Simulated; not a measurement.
Reactions of CH7AlGeS (`[AlH2][CH](S)[GeH3]`).

Computed with an electronic-structure code on PBE0-D4/def2-TZVP structures; ΔE is electronic, products minus reactants. CCSD(T)/CBS adds triple-zeta CCSD(T) − MP2 to the extrapolated MP2 energy (def2 sets, frozen cores). This one scheme is used for every species. Functionals use def2-TZVPP. For Ge outer-core shells are correlated without core-valence functions, which leaves a few kJ/mol of doubt a bond. Scalar relativity is left out up to krypton. One conformer a species, not always the lowest.

| reaction | PBE-D4 (kcal/mol) | CCSD(T)/CBS(def2) (kcal/mol) |
| --- | --- | --- |
| `[AlH2][CH](S)[GeH3]` → `C[S][AlH][GeH3]` | -39.4 | -36.3 |
| `[AlH2][CH](S)[GeH3]` + CH₄ → `C[CH]([AlH2])[GeH3]` + H₂S | 3.7 | 3.0 |
| `[AlH2][CH](S)[GeH3]` + `[SiH3]B[SiH3]` → `[AlH2][B]([SiH3])[SiH3]` + `S[CH2][GeH3]` | -0.6 | 2.3 |
| `[AlH2][CH](S)[GeH3]` + `[CH3][Al]([OH])[SH]` → `[CH3][Al]([OH])[AlH2]` + `S[CH](S)[GeH3]` | 41.0 | 44.8 |
| `[AlH2][CH](S)[GeH3]` + H₂S → `S[CH](S)[GeH3]` + `[AlH3]` | 15.9 | 16.4 |

Largest T1 diagnostic: 0.015, for `[AlH2][B]([SiH3])[SiH3]`.

Wall-clock times of runs on species here (3 to 13 atoms): PBE-D4/def2-TZVPP single point (12 runs), 0.2 to 3.9 s each; PBE0-D4/def2-TZVP vibrational analysis (8 runs), 1.7 s to 2.7 min each. They ran on 2 to 4 threads of various Arm Neoverse and Intel Xeon processors (where recorded). Some hosts were shared, so the times are rough. The program was a development build.
